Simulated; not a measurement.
The numbers below are computed, except where a source is named.
Isoelectronic series with 24 electrons, all held in the configuration [Ar] 3d5 4s1, which need not be the ground one along the series. Code: a radial shooting solver on a logarithmic mesh with Libxc functionals. Model: scalar-relativistic Kohn-Sham, PBE, spin-polarised, spherical densities, finite nucleus; open shells are filled with parallel spins first (spin-orbit coupling, left out, can overturn this in heavy ions); Fermi nuclear charge, rms radius of each element as measured or else 0.836 A^(1/3) + 0.57 fm. Total energies (hartree) and orbital eigenvalues (eV):

| ion | E (hartree) | 3d up | 4s up |
|---|---|---|---|
| Cr | -1050.72524 | -3.7227 | -4.4682 |
| Ge8+ | -2072.93129 | -213.8072 | -129.9693 |
| Zr16+ | -3469.37042 | -632.7234 | -375.8521 |
| Cd24+ | -5251.98435 | -1248.981 | -739.1565 |
| Ba32+ | -7438.0621 | -2061.709 | -1223.405 |
| Gd40+ | -10050.4068 | -3071.663 | -1834.467 |
| Hf48+ | -13118.8147 | -4280.333 | -2580.534 |
| Hg56+ | -16682.2664 | -5689.717 | -3472.697 |
| Ra64+ | -20791.9640 | -7302.239 | -4525.897 |
| Cm72+ | -25518.3385 | -9120.676 | -5760.848 |

3d up drops below 4s up between Cr and Ge8+.

Cost: 10 timed runs behind this took 0.14 to 0.18 s of wall time each (median 0.15 s), on one thread (processor not recorded).
